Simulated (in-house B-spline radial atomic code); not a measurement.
# RPA and G0W0 on CAM-B3LYP: Rn8+

Configuration [Xe] 4f14 5d10, mean-field start CAM-B3LYP. Computed with a B-spline radial code for spherical atoms: all electrons, scalar-relativistic (spin-free one-electron X2C), finite nucleus, each spin shell either full or empty, empty states to l = 9 with an (l + 1/2)⁻⁴ tail; G0W0 by contour deformation at full frequency.

Without the two-electron picture change, the correlation of inner shells comes somewhat too large for so heavy an element.

Command:
```bash
python run_gw.py task.json out
```
Settings (radii: box in bohr, nucleus in fm):
```
Z                        86
electrons                78
configuration            [Xe] 4f14 5d10
hamiltonian              x2c
method                   camb3lyp
lmax                     9
rms_radius               5.6915
spin_polarised           False
box_radius               7.7
intervals                65
```

Cost of the run: 5.5 s on 1 thread of Arm Neoverse V1 (shared host).

Energies (hartree):

| term | value |
| --- | --- |
| mean-field total | -23548.90566 |
| Hartree-Fock functional on these orbitals | -23541.47084 |
| direct second order | -7.8386 |
| second-order exchange | 1.9495 |
| SOSEX correction | 1.8613 |

(1) What is the RPA correlation energy, and what remains with SOSEX?

Quasi-particle levels (eV):

| level | occupied | mean field | Σx - vxc | Σc | QP weight | G0W0 |
| --- | --- | --- | --- | --- | --- | --- |
| 5d | yes | -150.75 | -6.45 | ? | ? | ? |
| 6s | no | -108.59 | 6.42 | -2.62 | 0.983 | -104.79 |

G0W0 = mean field + (Σx - vxc) + Σc, with Σc (partial-wave tail included) taken at the quasi-particle energy. Only the outer levels were computed. Levels of low weight are left out.

(2) Where does G0W0 put 5d?

Results:

(1) RPA gives -7.055 hartree (-2.46 eV per electron); RPA + SOSEX gives -5.1937, and the second-order doubles -5.889 hartree (no singles). RPA lacks exchange-type terms and so overcorrelates at short range.

(2) At -157.74 eV, with Σc = -0.54 eV and a quasi-particle weight of 0.973. The tabulated removal energy is 154 ± 2.2 eV (NIST, tabulated theory); the calculation leaves out spin-orbit coupling, Breit and QED terms, and what these don't explain is the method's own error.
